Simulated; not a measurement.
`C[SiH](Cl)CCl` and `C[SiH](Cl)CN` differ in one atom or group.

PBE0-D4/def2-TZVP geometries, multiplicity 1. Each molecule was computed in one conformer, which needn't be the lowest.

```csv
property,`C[SiH](Cl)CCl`
LUMO energy (ωB97M-V/def2-TZVPP) / eV,2.14
HOMO energy (PBE/def2-TZVPP) / eV,-6.84
HOMO energy (B3LYP/def2-TZVPP) / eV,-7.94
HOMO energy (PBE0/def2-TZVPP) / eV,-8.18
LUMO energy (PBE0/def2-TZVPP) / eV,0.15
size of the dipole moment (PBE/def2-TZVPP) / D,0.77
```

(1) Give the same properties after the change, and the shifts. (Best estimate.)

## Answers

(1) The calculation gave: 
```tsv
property	`C[SiH](Cl)CN`	shift
LUMO energy (ωB97M-V/def2-TZVPP) / eV	2.37	0.23
HOMO energy (PBE/def2-TZVPP) / eV	-5.48	1.36
HOMO energy (B3LYP/def2-TZVPP) / eV	-6.74	1.20
HOMO energy (PBE0/def2-TZVPP) / eV	-6.97	1.21
LUMO energy (PBE0/def2-TZVPP) / eV	0.74	0.59
size of the dipole moment (PBE/def2-TZVPP) / D	2.23	1.46
```

With PBE0 the HOMO rises by 1.21 eV and the LUMO rises by 0.59 eV, so the gap narrows by about 0.62 eV. PBE moves the HOMO by 1.36 eV and ωB97M-V by 1.03 eV. Dipoles are sizes alone; their direction can turn.

B3LYP here is the variant with VWN-RPA as its local correlation; programs differ in this.

Positive LUMOs are unbound, so they and the gaps depend on the basis.

Wall-clock times of runs on species here (11 to 13 atoms): PBE0-D4/def2-TZVPP single point (2 runs), 3.2 to 3.3 s each; wB97M-V/def2-TZVPP single point (2 runs), 12 s each; PBE0-D4/def2-TZVP relaxation (2 runs), 18 to 26 s each. They ran on 4 threads of Arm Neoverse V2. The hosts were shared, so the times are rough. The program was a development build.
